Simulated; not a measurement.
`C[Se][SiH2][Se]C` + `[OH][GeH3]` → `C[Se][GeH2][OH]` + `C[Se][SiH3]`  (formal exchange of groups at the Se–Si bond)

Program: an electronic-structure code. Geometries: PBE0-D4/def2-TZVP. ΔE: electronic, gas phase. CCSD(T)/CBS is the MP2 limit (def2-TZVPP, def2-QZVPP) plus CCSD(T) − MP2 in def2-TZVPP, frozen cores. DFT in def2-TZVPP. B3LYP here is the variant with VWN-RPA as its local correlation; programs differ in this. For Ge, Se outer-core shells are correlated without core-valence functions, which leaves a few kJ/mol of doubt a bond. Scalar relativity is left out up to krypton. One conformer a species, not always the lowest.

(1) Is it downhill or uphill in electronic energy at CCSD(T)/CBS, and by how much? (An estimate is asked.)

(2) What do these levels give: PBE-D4, PBE0-D4, B3LYP-D4, r2SCAN, PBE0, B3LYP, HF/def2-TZVPP, MP2/def2-TZVPP, CCSD(T)/def2-TZVPP, HF/def2-QZVPP, MP2/def2-QZVPP, HF/CBS(def2)? (Best estimate.)

Largest T1 diagnostic among the species: 0.011.

## Answers

(1) The calculation gave: Nearly level: ΔE = -1.6 kJ/mol.

(2) The calculation gave: PBE-D4 -2.8, PBE0-D4 -2.1, B3LYP-D4 -4.9, r2SCAN -5.5, PBE0 -4.8, B3LYP -9.7, HF/def2-TZVPP -11.6, MP2/def2-TZVPP -2.7, CCSD(T)/def2-TZVPP -5.4, HF/def2-QZVPP -10.6, MP2/def2-QZVPP -0.2, HF/CBS(def2) -10.5 kJ/mol.

In def2-TZVPP, CCSD(T) changes the Hartree–Fock value by +6.3 kJ/mol (the triples alone add +1.0 kJ/mol) and MP2 changes it by +8.9 kJ/mol. The D4 term adds +4.7 kJ/mol with B3LYP and +2.7 kJ/mol with PBE0; it sums over pairs of atoms, weighted by their polarisabilities, and B3LYP, whose exchange is more repulsive, gets the larger term.

Wall times of runs on species here (6 to 13 atoms): PBE-D4/def2-TZVPP single point (4 runs), 0.4 to 5.5 s each on 2 to 4 threads, plus one NVIDIA H100 GPU for one of the runs; PBE0-D4/def2-TZVP vibrational analysis (2 runs), 11 s to 4 min each on 2 to 4 threads. They ran on various AMD EPYC, Arm Neoverse and Intel Xeon processors (where recorded). Some hosts and some GPUs were shared with other jobs. The program was a development build.
